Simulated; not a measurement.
All-electron atom: the bohrium ion Bh3+ in [Rn] 5f13 6d4 7p1 (not the ground configuration).

Calculated with a radial shooting solver on a logarithmic mesh with Libxc functionals: scalar-relativistic Kohn-Sham, PBE, spin-polarised, spherical densities, finite nucleus; open shells are filled with parallel spins first (spin-orbit coupling, left out, can overturn this in heavy ions); Fermi nuclear charge, rms radius 5.97 fm (estimated from 0.836 A^(1/3) + 0.57 fm).

Energy parts (hartree):
| part | energy |
|---|---|
| total | -41476.1817 |
| kinetic | 52899.3068 |
| electron-nucleus | -108600.0953 |
| Hartree | 14848.3353 |
| exchange-correlation | -623.7285 |

Orbitals (lengths in bohr, moments of r in powers of bohr; <r^-3> diverges for s and p1/2):
orbital,occ.,eigenvalue (hartree),<r^-3>
1s up,1,-6243.884,-
1s down,1,-6243.884,-
2s up,1,-1244.255,-
2s down,1,-1244.250,-
2p up,3,-964.7390,93240
2p down,3,-964.7340,93240
3s up,1,-330.0691,-
3s down,1,-330.0592,-
3p up,3,-254.9279,24050
3p down,3,-254.9172,24050
3d up,5,-204.6971,2257
3d down,5,-204.6865,2257
4s up,1,-92.68003,-
4s down,1,-92.67073,-
4p up,3,-68.30748,6834
4p down,3,-68.29960,6833
4d up,5,-49.16796,600.6
4d down,5,-49.15875,600.6
4f up,7,-30.72312,140.4
4f down,7,-30.71119,140.4
5s up,1,-23.85781,-
5s down,1,-23.82570,-
5p up,3,-15.86218,1877
5p down,3,-15.82646,1878
5d up,5,-9.05061,143.0
5d down,5,-9.01280,143.2
5f up,7,-2.78571,22.18
5f down,6,-2.73664,22.39
6s up,1,-4.98283,-
6s down,1,-4.91609,-
6p up,3,-2.95058,341.7
6p down,3,-2.85177,351.3
6d up,4,-1.35045,15.84
6d down,0,-1.22572,16.16
7p up,1,-0.86349,58.01

The highest occupied level is 7p up at -23.497 eV. The configuration is held as typed, so some empty levels lie below it. Spin moment in Bohr magnetons: 6. The density falls to 0.001 e/bohr^3 at r = 4.13 bohr. The spin density at the nucleus is -154.2 e/bohr^3 (1s -1.8, 2s -10.2, 3s -9.6, 4s 17.8, 5s -30.7, 6s -119.6). Summed over all electrons, <r^2> = 59.21 bohr^2, which gives a Langevin (diamagnetic) susceptibility term of -46.9 x 10^-6 cm^3/mol. The electron density at the nucleus is 2.567e+07 e/bohr^3 (large components only).

Run time: the run behind this took 0.4 s of wall time on one thread (processor not recorded).
